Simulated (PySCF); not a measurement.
One molecule, a ladder of functionals, a line

Molecule: SMILES C#CC(=C)BC, C5H7B.

Numbering as in the mapped SMILES `[CH:1]#[C:2][C:3](=[CH2:4])[BH:5][CH3:6]`; H(Xn) means a hydrogen on atom n. Ha(C4) is cis to C2; Hb(C4) is trans to C2.

GIAO shieldings (ppm, equivalent atoms averaged) in PySCF 2.14.0 with density-fitted response routines on the PBE0-D3(BJ)/def2-SVP geometry, basis pcSseg-1, gas phase, non-relativistic:

```csv
functional,exact exchange (%),σ(C2),σ(C1),σ(C6),σ(B5)
BLYP,0,87.7,87.7,161.2,15.4
BP86,0,91.1,89.5,164.9,19.1
PBE,0,91.2,89.6,165.0,17.5
B3LYP,20,93.1,89.7,166.0,20.0
mPW1PW91,25,97.4,91.8,170.0,24.1
BHandHLYP,50,100.6,92.4,171.9,27.3
HF,100,113.1,97.0,180.3,42.0
```

(1) Fit each shielding as a line in the percentage of exact exchange.

(2) What does the line predict for PBE0 (25 %), and what does the run give?

Results:

(1) σ(C2) = 89.9 + 0.23 x (rms 1.4 ppm); σ(C1) = 88.9 + 0.08 x (rms 0.8 ppm); σ(C6) = 163.8 + 0.17 x (rms 1.5 ppm); σ(B5) = 16.9 + 0.24 x (rms 1.5 ppm). The functionals also differ in their semilocal parts, which the line can't hold; Hartree–Fock has no correlation at all.

(2) σ(C2): 95.7 predicted, 97.9 computed; σ(C1): 90.9 predicted, 92.3 computed; σ(C6): 168.1 predicted, 170.7 computed; σ(B5): 22.9 predicted, 23.5 computed ppm.

Run times: 8 timed runs behind this (inputs of 13 atoms) took 5.1 to 18 s of wall time each (median 11 s), on one thread of Arm Neoverse V1. Among them: HF/pcSseg-1 NMR shielding, 5.1 s; PBE0/pcSseg-1 NMR shielding, 11 s; BLYP/pcSseg-1 NMR shielding, 17 s; BP86/pcSseg-1 NMR shielding, 18 s. Each time covers all that its run computed. The hosts were shared with other jobs.
